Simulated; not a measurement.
Cost and result for the atomization energy of C2H6Cl2SSi2, SMILES `C=C[SiH](Cl)S[SiH2]Cl` (13 atoms, 12 bonds).

Z-matrix (Å, degrees):
```
Si
C 1 1.846
S 1 2.136 2 111.3
Cl 1 2.055 2 109.0 3 122.8
H 1 1.479 2 113.4 3 -117.3
C 2 1.329 1 124.4 3 -121.4
H 2 1.089 1 116.7 3 57.2
Si 3 2.126 1 99.3 2 46.0
H 6 1.086 2 121.7 1 179.1
H 6 1.086 2 121.7 1 -0.7
Cl 8 2.054 3 112.2 1 -87.5
H 8 1.478 3 111.0 1 33.1
H 8 1.478 3 106.5 1 155.5
```

Charge 0, multiplicity 1. Geometry: relaxed with PBE0-D4/def2-TZVP. It is one conformer, not always the lowest. Program: an electronic-structure code. All runs use 2 threads of an AMD EPYC 7R13 on a shared host and a share of an NVIDIA H100 80 GB. Times are those of one run each, without the atoms' runs, and a repeat can differ threefold. Electronic energies, without spin–orbit coupling; frozen cores. CCSD(T)/CBS adds CCSD(T) − MP2 in def2-TZVPP to the MP2 limit, and its time is that of the two runs behind it. T1 = 0.011. B3LYP takes the VWN-RPA correlation (the form of Gaussian; ORCA's B3LYP/G).

CCSD(T)/CBS is a level of theory with its own doubt, some kJ/mol a heavy atom from the limit and from the frozen cores, so smaller differences don't rank the functionals.

```json
{"level": "PBE0-D4/def2-TZVPP", "functions": "356", "wall time": "2 s"}
{"level": "B3LYP-D4/def2-TZVPP (with forces)", "functions": "356", "wall time": "2.3 s"}
{"level": "r2SCAN-D4/def2-TZVPP (with forces)", "functions": "356", "wall time": "2.3 s"}
{"level": "PBE-D4/def2-TZVPP (with forces)", "functions": "356", "wall time": "2.5 s"}
{"level": "ωB97M-V/def2-TZVPP (with forces)", "functions": "356", "wall time": "3.7 s"}
{"level": "ωB97X-V/def2-TZVPP", "functions": "356", "wall time": "4.2 s"}
{"level": "B2PLYP/def2-TZVPP", "functions": "356", "wall time": "4.2 s"}
{"level": "MP2/def2-QZVPP", "functions": "644", "wall time": "5.5 s"}
{"level": "CCSD(T)/def2-TZVPP", "functions": "356", "wall time": "13 s"}
{"level": "CCSD(T)/CBS(def2)", "functions": "–", "wall time": "19 s"}
```

**Question.** What atomization energy does each give, and how far from CCSD(T)/CBS? (An estimate is asked.)

**Answer.** The program gave:
| level | atomization (kcal/mol) | difference from CCSD(T)/CBS | per bond |
| --- | --- | --- | --- |
| PBE0-D4/def2-TZVPP | 1120.9 | 2.0 | 0.2 |
| B3LYP-D4/def2-TZVPP (with forces) | 1111.5 | -7.4 | -0.6 |
| r2SCAN-D4/def2-TZVPP (with forces) | 1124.0 | 5.1 | 0.4 |
| PBE-D4/def2-TZVPP (with forces) | 1132.5 | 13.6 | 1.1 |
| ωB97M-V/def2-TZVPP (with forces) | 1124.2 | 5.3 | 0.4 |
| ωB97X-V/def2-TZVPP | 1124.2 | 5.3 | 0.4 |
| B2PLYP/def2-TZVPP | 1097.6 | -21.3 | -1.8 |
| MP2/def2-QZVPP | 1127.2 | 8.3 | 0.7 |
| CCSD(T)/def2-TZVPP | 1084.9 | -34.0 | -2.8 |
| CCSD(T)/CBS(def2) | 1118.9 | 0.0 | 0.0 |

In def2-TZVPP, CCSD(T) changes the Hartree–Fock value by +251.7 kcal/mol (the triples alone add +19.0 kcal/mol) and MP2 changes it by +274.0 kcal/mol; breaking electron pairs costs correlation energy, which Hartree–Fock lacks. The D4 term adds +19.9 kcal/mol with B3LYP and +10.7 kcal/mol with PBE0; it sums over pairs of atoms, weighted by their polarisabilities, and B3LYP, whose exchange is more repulsive, gets the larger term. From PBE to PBE0 (25 % exact exchange), in def2-TZVPP and without D4, the atomization energy moves by −10.1 kcal/mol: exact exchange takes away binding that semilocal exchange gives to molecules.
